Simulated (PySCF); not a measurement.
Isomers of C4H17N3Si3.

All values: PBE0/pcSseg-1 (PySCF) at PBE0-D3(BJ)/def2-SVP geometries, gas phase, one conformer each.

Question: Rank by HOMO energy, lowest first.
A. `[CH3:1][CH:2]([CH3:3])[Si@@H:4]1[NH:5][SiH2:6][NH:7][Si@H:8]([CH3:9])[NH:10]1` with C1–C2–Si4–N5 -179°, C2–Si4–N5–Si6 -108°, Si4–N5–Si6–N7 -48°, N5–Si6–N7–Si8 45°, Si6–N7–Si8–C9 112°
B. `[CH3:1][C:2]([CH3:3])([CH3:4])[SiH:5]1[NH:6][SiH2:7][NH:8][SiH2:9][NH:10]1` with C2–Si5–N6–Si7 -164°, Si5–N6–Si7–N8 8°, N6–Si7–N8–Si9 39°, Si7–N8–Si9–N10 -39°
C. `[NH2:1][SiH2:2][N:3]([SiH3:4])[SiH2:5][N:6]1[CH2:7][CH2:8][CH2:9][CH2:10]1` with H–N1–Si2–N3 -136° and 75°, N1–Si2–N3–Si4 -102°, Si2–N3–Si5–N6 -112°, N3–Si5–N6–C7 -137°, Si5–N6–C7–C8 -122°, N6–C7–C8–C9 -22°, C7–C8–C9–C10 -1°, C8–C9–C10–N6 24°

Answer: B (-7.09 eV), A (-6.91 eV), C (-6.33 eV).

All values together:

```json
{"SMILES": "CC(C)[Si@@H]1N[SiH2]N[Si@@H](C)N1", "μ (D)": "1.02", "HOMO (eV)": "-6.90", "LUMO (eV)": "0.86", "lowest IAO charge (e)": "-0.954 (N)", "highest IAO charge (e)": "+1.137 (Si)", "lowest Hirshfeld charge (e)": "-0.338 (N)", "highest Hirshfeld charge (e)": "+0.413 (Si)"}
{"SMILES": "N[SiH2]N([SiH3])[SiH2]N1CCCC1", "μ (D)": "2.17", "HOMO (eV)": "-6.33", "LUMO (eV)": "0.53", "lowest IAO charge (e)": "-1.036 (N)", "highest IAO charge (e)": "+0.973 (Si)", "lowest Hirshfeld charge (e)": "-0.348 (N)", "highest Hirshfeld charge (e)": "+0.386 (Si)"}
{"SMILES": "CC(C)[Si@@H]1N[SiH2]N[Si@H](C)N1", "μ (D)": "0.35", "HOMO (eV)": "-6.91", "LUMO (eV)": "0.87", "lowest IAO charge (e)": "-0.955 (N)", "highest IAO charge (e)": "+1.149 (Si)", "lowest Hirshfeld charge (e)": "-0.339 (N)", "highest Hirshfeld charge (e)": "+0.420 (Si)"}
{"SMILES": "CC(C)(C)[SiH]1N[SiH2]N[SiH2]N1", "μ (D)": "1.17", "HOMO (eV)": "-7.09", "LUMO (eV)": "0.70", "lowest IAO charge (e)": "-0.948 (N)", "highest IAO charge (e)": "+1.109 (Si)", "lowest Hirshfeld charge (e)": "-0.334 (N)", "highest Hirshfeld charge (e)": "+0.401 (Si)"}
```

Conformers: `[CH3:1][CH:2]([CH3:3])[Si@@H:4]1[NH:5][SiH2:6][NH:7][Si@@H:8]([CH3:9])[NH:10]1` with C1–C2–Si4–N5 55°, C2–Si4–N5–Si6 -159°, Si4–N5–Si6–N7 40°, N5–Si6–N7–Si8 7°, Si6–N7–Si8–C9 -164°; `[NH2:1][SiH2:2][N:3]([SiH3:4])[SiH2:5][N:6]1[CH2:7][CH2:8][CH2:9][CH2:10]1` with H–N1–Si2–N3 -136° and 75°, N1–Si2–N3–Si4 -102°, Si2–N3–Si5–N6 -112°, N3–Si5–N6–C7 -137°, Si5–N6–C7–C8 -122°, N6–C7–C8–C9 -22°, C7–C8–C9–C10 -1°, C8–C9–C10–N6 24°; `[CH3:1][CH:2]([CH3:3])[Si@@H:4]1[NH:5][SiH2:6][NH:7][Si@H:8]([CH3:9])[NH:10]1` with C1–C2–Si4–N5 -179°, C2–Si4–N5–Si6 -108°, Si4–N5–Si6–N7 -48°, N5–Si6–N7–Si8 45°, Si6–N7–Si8–C9 112°; `[CH3:1][C:2]([CH3:3])([CH3:4])[SiH:5]1[NH:6][SiH2:7][NH:8][SiH2:9][NH:10]1` with C2–Si5–N6–Si7 -164°, Si5–N6–Si7–N8 8°, N6–Si7–N8–Si9 39°, Si7–N8–Si9–N10 -39°.

Run times: 4 timed runs behind this (PBE0/pcSseg-1 NMR shielding; inputs of 27 atoms) took 94 s to 5.1 min of wall time each, on one thread of Arm Neoverse V1 or Intel Xeon at 2.5 GHz. The hosts were shared with other jobs.
